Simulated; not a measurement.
Neutral rubidium, 37 electrons, occupied as [Kr] 5s1 (the NIST ground configuration).

Calculated with a radial shooting solver on a logarithmic mesh with Libxc functionals: scalar-relativistic Kohn-Sham, PBEsol, spin-unpolarised, spherical densities, finite nucleus; Fermi nuclear charge, rms radius 4.2036 fm.

Energy parts (eV):
total: -81071.317
kinetic: 83021.301
electron-nucleus: -195435.267
Hartree: 34030.619
exchange-correlation: -2687.969

Orbitals (lengths in bohr, moments of r in powers of bohr):
[
 {"orbital": "1s", "occ.": "2", "eigenvalue (eV)": "-15022.76", "<1/r>": "37.86"},
 {"orbital": "2s", "occ.": "2", "eigenvalue (eV)": "-2006.879", "<1/r>": "8.427"},
 {"orbital": "2p", "occ.": "6", "eigenvalue (eV)": "-1779.535", "<1/r>": "8.237"},
 {"orbital": "3s", "occ.": "2", "eigenvalue (eV)": "-297.5492", "<1/r>": "2.806"},
 {"orbital": "3p", "occ.": "6", "eigenvalue (eV)": "-224.6538", "<1/r>": "2.653"},
 {"orbital": "3d", "occ.": "10", "eigenvalue (eV)": "-103.9903", "<1/r>": "2.390"},
 {"orbital": "4s", "occ.": "2", "eigenvalue (eV)": "-31.9052", "<1/r>": "0.9206"},
 {"orbital": "4p", "occ.": "6", "eigenvalue (eV)": "-15.9786", "<1/r>": "0.7690"},
 {"orbital": "5s", "occ.": "1", "eigenvalue (eV)": "-2.2225", "<1/r>": "0.2401"}
]

The highest occupied level is 5s at -2.222 eV. For comparison, the ionisation energy in NIST's Atomic Spectra Database is 4.177 eV (measured). In exact Kohn-Sham theory the highest level is minus the ionisation energy, but local and semilocal functionals leave it too shallow, through self-interaction and a potential that decays too fast; potentials with the right tail come closer. Summed over all electrons, <r^2> = 63.39 bohr^2, which gives a Langevin (diamagnetic) susceptibility term of -50.2 x 10^-6 cm^3/mol. The electron density at the nucleus is 5.57e+04 e/bohr^3 (large components only). The density falls to 0.001 e/bohr^3 at r = 4.51 bohr.

Beside tabulated values, note that spin-unpolarised runs miss the spin-polarisation part of the exchange energy of open shells.

Timing: the calculation behind this took 0.13 s (wall time) on one thread (processor not recorded).
